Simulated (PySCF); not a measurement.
Molecule: n-propyl bromide (BrCCC, C$_{3}$H$_{7}$Br).

Bonds (- single, = double, # triple, : aromatic): C1-C2 1.522 Å, C2-C3 1.514 Å, C3-Br4 1.945 Å. C1 carries H5, H6, H7; C2 carries H8, H9; C3 carries H10, H11.

Geometry PBE0-D3(BJ)/def2-SVP throughout; GIAO in PySCF, gas phase, one conformer, non-relativistic; equivalent atoms averaged; functional PBE0.

(1) How do the shifts δ (against TMS, HBr at the same level) depend on the basis set? (ppm; last column core-seconds on shared hosts with different chips, so compare them loosely)

(2) Which nucleus moves most, in ppm?

(3) Taking the largest basis, pcSseg-2 (269 functions), as the yardstick, rank the others by their worst heavy-atom deviation.

Answers

(1) 
| basis set | functions | C3 | C2 | C1 | Br4 | H10/H11 | H8/H9 | H5/H6/H7 | core-s |
| --- | --- | --- | --- | --- | --- | --- | --- | --- | --- |
| STO-3G | 40 | 36.5 | 27.0 | 19.6 | 126.7 | 1.33 | 1.01 | 0.70 | 2.5 |
| pcSseg-0 | 66 | 40.8 | 28.8 | 16.5 | 215.2 | 2.56 | 1.44 | 1.04 | 4.3 |
| 6-31G | 68 | 39.1 | 29.2 | 15.0 | 152.1 | 2.95 | 1.78 | 1.06 | 5.1 |
| 6-31G* | 88 | 40.5 | 28.9 | 14.4 | 172.7 | 3.07 | 1.83 | 0.94 | 6 |
| cc-pVDZ | 104 | 43.8 | 31.4 | 15.6 | 232.7 | 2.95 | 1.61 | 0.88 | 7.6 |
| def2-SVP | 109 | 41.1 | 28.4 | 14.2 | 241.5 | 2.84 | 1.50 | 0.81 | 7.2 |
| pcSseg-1 | 127 | 43.6 | 31.3 | 15.0 | 268.7 | 3.07 | 1.63 | 0.97 | 10 |
| aug-cc-pVDZ | 168 | 44.1 | 31.4 | 14.4 | 231.2 | 3.17 | 1.84 | 1.00 | 15 |
| def2-TZVP | 183 | 44.5 | 32.3 | 14.9 | 248.4 | 3.11 | 1.77 | 0.92 | 16 |
| cc-pVTZ | 231 | 44.0 | 31.8 | 14.8 | 250.9 | 3.12 | 1.76 | 0.93 | 24 |
| pcSseg-2 | 269 | 45.5 | 33.1 | 15.4 | 275.6 | 3.17 | 1.78 | 0.95 | 28 |

(2) Br4 (bromine bonded to C): from 126.7 ppm with STO-3G to 275.6 ppm with pcSseg-2. The smallest spread is 0.36 ppm, at H5/H6/H7. Proton shifts span only some 12 ppm, so a few tenths of a ppm matter as much there as several ppm in carbon.

(3) pcSseg-1 6.9 ppm (127 functions), cc-pVTZ 24.7 ppm (231 functions), def2-TZVP 27.2 ppm (183 functions), def2-SVP 34.1 ppm (109 functions), cc-pVDZ 42.9 ppm (104 functions), aug-cc-pVDZ 44.4 ppm (168 functions), pcSseg-0 60.3 ppm (66 functions), 6-31G* 102.8 ppm (88 functions), 6-31G 123.5 ppm (68 functions), STO-3G 148.8 ppm (40 functions).

Relativistic effects, spin–orbit coupling among them, are left out; they matter for Br and for the light atoms bonded to it.

A small basis that lands close on one nucleus may do so by chance; judge by the trend and by all nuclei.

Hardware for the timed runs behind this: one thread of Arm Neoverse V1 (where recorded). Some machines were shared with other jobs.
